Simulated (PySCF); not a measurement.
**Electric field gradients and quadrupole coupling constants**

W(CS)(CO)5, C6O5SW (singlet state).
Structure used (PBE0-D3(BJ)/def2-SVP), in Å, numbered top down from 1:
```xyz
13
C6O5SW angstrom
W      0.0045   -0.0039   -0.0443
C     -0.0212   -0.0160    1.9781
S     -0.0471   -0.0250    3.5265
C      0.0234    0.0110   -2.1491
O      0.0321    0.0207   -3.2899
C      2.0794   -0.0009    0.0045
O      3.2197    0.0002    0.0526
C     -2.0708   -0.0087   -0.0420
O     -3.2120   -0.0127   -0.0216
C      0.0012    2.0711   -0.0045
O     -0.0017    3.2117    0.0385
C      0.0095   -2.0793   -0.0287
O      0.0137   -3.2203    0.0021
```

Field gradients from the PBE0/pcSseg-1 (def2-TZVP on W) density (PySCF, non-relativistic but for the core potentials past Kr), principal values in atomic units, ordered |Vxx| ≤ |Vyy| ≤ |Vzz|:

| atom | Vxx | Vyy | Vzz |
| --- | --- | --- | --- |
| S3 | -0.1061 | -0.1066 | 0.2126 |
| O5 | 0.1596 | 0.1599 | -0.3195 |
| O7 | 0.1338 | 0.1523 | -0.2861 |
| O9 | 0.1328 | 0.1529 | -0.2857 |
| O11 | 0.1333 | 0.1525 | -0.2858 |
| O13 | 0.1337 | 0.1525 | -0.2862 |

**Question.** Find the asymmetry η = (Vxx − Vyy)/Vzz and the couplings χ = eQV/h (234.96 MHz × Q in barn × V in au), with Q(33S) = −0.0678 b, Q(17O) = −0.0256 b.

**Answer.** 
```
atom         environment  nucleus     η  χzz (MHz)  χxx (MHz)  χyy (MHz)
  S3  sulfur bonded to C      33S  0.00     -3.387      1.689      1.697
  O5  oxygen bonded to C      17O  0.00      1.922     -0.960     -0.962
  O7  oxygen bonded to C      17O  0.06      1.721     -0.805     -0.916
  O9  oxygen bonded to C      17O  0.07      1.719     -0.799     -0.920
 O11  oxygen bonded to C      17O  0.07      1.719     -0.802     -0.917
 O13  oxygen bonded to C      17O  0.07      1.721     -0.804     -0.917
```

The gradient is axial or nearly so (η below 0.05) at S3 and O5. 

**Question.** What is Vzz at O5 in SI units (1 au = 9.71736 × 10²¹ V/m²)?

**Answer.** -0.3195 au = -3.105 × 10²¹ V/m².

**Question.** And the gradient at the other heavy atoms, for which no coupling is worked out here?

**Answer.** 
| atom | environment | Vzz (au) | η |
| --- | --- | --- | --- |
| C2 | carbon bonded to S and W | -0.699 | 0.00 |
| C4 | carbon bonded to O and W | -0.779 | 0.00 |
| C6 | carbon bonded to O and W | -0.774 | 0.01 |
| C8 | carbon bonded to O and W | -0.774 | 0.01 |
| C10 | carbon bonded to O and W | -0.774 | 0.01 |
| C12 | carbon bonded to O and W | -0.774 | 0.01 |

Isolated species at its PBE0-D3(BJ)/def2-SVP geometry, gas phase. Atoms past krypton carry effective core potentials; spin–orbit coupling is left out. A larger basis could move these couplings by a tenth or more.

Cost: the PBE0/pcSseg-1 W:def2-TZVP NMR shielding run behind this (13 atoms in its input) took 3.3 min on one thread of AMD EPYC, with a peak memory of 1.4 GiB. The host was shared with other jobs.
